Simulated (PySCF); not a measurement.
Start geometry of `[SiH3][Au]<-[n]1ccc[nH]1` (Au(pzH)(SiH3)) from GFN2-xTB (Å):
```
atom  x, y, z in Å
Au1    0.1201   -0.0454   -1.6201
N2     0.0095    0.0053    0.7507
C3     0.9496    0.2984    1.5597
C4     0.6869    0.1668    2.9018
C5    -0.7360   -0.2540    2.7895
N6    -1.0312   -0.2915    1.5029
H7     1.9987    0.5942    1.2140
H8     1.2081    0.3384    3.7846
H9    -1.4553   -0.4447    3.6367
H10   -1.9011   -0.5707    1.1079
Si11   0.0431    0.0236   -3.9188
H12    1.3785    0.3876   -4.5382
H13   -0.9682    1.0027   -4.5895
H14   -0.3221   -1.2545   -4.5380
```

What comes out of this run: PBE0-D3(BJ)/def2-SVP geometry optimisation, gas phase, def2 core potentials past Kr in PySCF 2.14.0?

```
atom  x, y, z in Å
Au1    0.0700    0.0212   -1.5119
N2     0.1035    0.0223    0.6854
C3     1.0687    0.3053    1.5546
C4     0.5982    0.1637    2.8717
C5    -0.7214   -0.2273    2.7333
N6    -0.9653   -0.2968    1.4110
H7     2.0533    0.5995    1.1963
H8     1.1455    0.3230    3.7966
H9    -1.4902   -0.4570    3.4677
H10   -1.8252   -0.5529    0.9408
Si11  -0.0014    0.0140   -3.8374
H12    1.3190    0.3725   -4.4596
H13   -0.9978    0.9923   -4.3944
H14   -0.3763   -1.3236   -4.4110
```

The energy falls by 0.778 eV over 9 energy and gradient evaluations, the largest force component goes from 0.1217 to 3.8e-04 Eh/bohr, and the atoms move by 0.127 Å rms after alignment. The bond that changes most is Au1–N2 (ends: gold bonded to N and Si; nitrogen bonded to Au, C and N), which shortens by 0.176 Å. Bonds longer at the end by more than 0.005 Å: 8 of 14; shorter: 6. Among the angles that change most is C4–C3–H7, from 119.7° to 129.7°. Rotational constants go from 8429, 519.1, 492.0 to 8564, 553.0, 522.6 MHz. The orientation of the end geometry is arbitrary; only internal coordinates are fixed.

The run used 155 basis functions and 72 SCF cycles in all. The run took 60 s on one thread, AMD EPYC 9R45 (x86_64), shared host with 96 logical CPUs at a one-minute load of 11, and the process peaked at 0.64 GiB of memory.

PBE0-D3(BJ)/def2-SVP frequencies: not computed here.
